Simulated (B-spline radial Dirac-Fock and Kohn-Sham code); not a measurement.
**Binding energies of Db⁸²⁺**

System: the Db⁸²⁺ ion in the configuration [Ar] 3d5 (predicted ground configuration); nuclear rms radius 5.9599 fm (A = 268).

The run's input, task.json:

```json
{"items": [{
  "Z": 105,
  "q": 82,
  "cfg": [[1, 0, 2], [2, 0, 2], [2, 1, 6], [3, 0, 2], [3, 1, 6], [3, 2, 5]],
  "A": 268,
  "rrms": 5.9599,
  "do": ["binding"]
}]}
```

Launch: `python xray_run.py task.json out`

These are calculated numbers from a radial finite-basis atomic code; the model is multi-electron Dirac-Fock with separately optimised hole states, Breit and Lamb-shift corrections added in first order. Electron correlation is not included. Energies are counted from the vacuum level.

All terms are in eV, carry their sign (relaxation lowers the binding energy) and add up to the binding energy; ⟨r⟩ is the mean radius of the orbital in the initial state.

| subshell | −ε (Koopmans) | relaxation | Breit | QED | binding energy | ⟨r⟩ (bohr) |
| --- | --- | --- | --- | --- | --- | --- |
| K (1s) | 169091.2 | -57.06 | -768.57 | -415.21 | 167850.4 | 0.011 |
| L1 (2s) | 38992.4 | -16.50 | -103.59 | -76.47 | 38795.8 | 0.045 |
| L2 (2p1/2) | 38039.5 | -21.73 | -170.24 | -12.46 | 37835.0 | 0.036 |
| L3 (2p3/2) | 30381.6 | -14.92 | -78.14 | -11.68 | 30276.8 | 0.048 |
| M1 (3s) | 14759.2 | -2.42 | -25.15 | -19.24 | 14712.3 | 0.115 |
| M2 (3p1/2) | 14351.8 | -3.18 | -40.64 | -3.99 | 14304.0 | 0.107 |
| M3 (3p3/2) | 12358.2 | -2.02 | -18.39 | -3.96 | 12333.9 | 0.126 |
| M4,5 (3d) | 11618.8 | -2.74 | -12.93 | 0.15 | 11603.3 | 0.112 |

For the deepest level, K (1s), the Breit terms make up -0.458 % of the binding energy, QED -0.247 % and orbital relaxation -0.034 %.

Going to the tabulated ground configuration of the next ion removes an electron from M4,5 (3d), computed at 11603.3 eV. NIST lists 11440 ± 170 eV as the ionisation energy of this species (theoretical), -163.29 eV from the computed value, within the stated uncertainty.
